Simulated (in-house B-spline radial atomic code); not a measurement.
Ionising Mt7+ with different functionals

Computed with a radial B-spline atomic code at the basis-set limit: scalar-relativistic (spin-free X2C) Hamiltonian, Fermi nucleus of rms radius 6.01962 fm, spin-polarised at highest spin, spherical fractional occupations for the functionals, the average over the highest-spin determinants for Hartree-Fock. The ionisation energy is the difference of two self-consistent energies, [Rn] 5f14 6d2 → [Rn] 5f14 6d1, without Breit or QED terms; ε is the level of the shell that loses the electron (its least bound occupied spin orbital). There is no spin-orbit coupling in this Hamiltonian.

Hybrids are left out here: with spherical fractional occupations of an open shell their exact exchange keeps a self-interaction that integer-occupation calculations don't have.

| method | rung | ΔSCF (eV) | -ε(6d) (eV) |
| --- | --- | --- | --- |
| Hartree-Fock | Hartree-Fock | 92.72 | 93.12 |
| LDA VWN5 | LDA | 94.23 | 87.21 |
| LDA PW92 | LDA | 94.22 | 87.20 |
| LDA exchange-only | LDA | 92.73 | 85.76 |
| PBE | GGA | 93.84 | 86.87 |
| PBEsol | GGA | 93.92 | 86.95 |
| BLYP | GGA | 93.76 | 86.73 |
| RPBE | GGA | ? | ? |
| PW91 | GGA | 93.96 | 86.97 |
| BP86 | GGA | 93.93 | 86.96 |
| AM05 | GGA | 93.93 | 86.95 |
| OLYP | GGA | ? | ? |
| TPSS | meta-GGA | 93.67 | 86.73 |
| SCAN | meta-GGA | 94.24 | 87.27 |
| r2SCAN | meta-GGA | 93.72 | 86.88 |
| revTPSS | meta-GGA | 93.68 | 86.75 |

(1) What does OLYP give?

(2) What does RPBE give?

(3) How do they compare with the NIST value?

Answers

(1) ΔSCF 94.01 eV, and -ε(6d) = 87.05 eV.

(2) ΔSCF 93.73 eV, and -ε(6d) = 86.77 eV.

(3) NIST lists 94 eV ± 2.1 (tabulated theory, ground level to ground level). Errors run from -1.28 to +0.24 eV; all lie within about twice that uncertainty, so the table can't rank the methods. Hartree-Fock also lacks correlation.

Timing: 16 timed runs behind this took 0.39 to 0.73 s of wall time each (median 0.44 s), on one thread (processor not recorded).
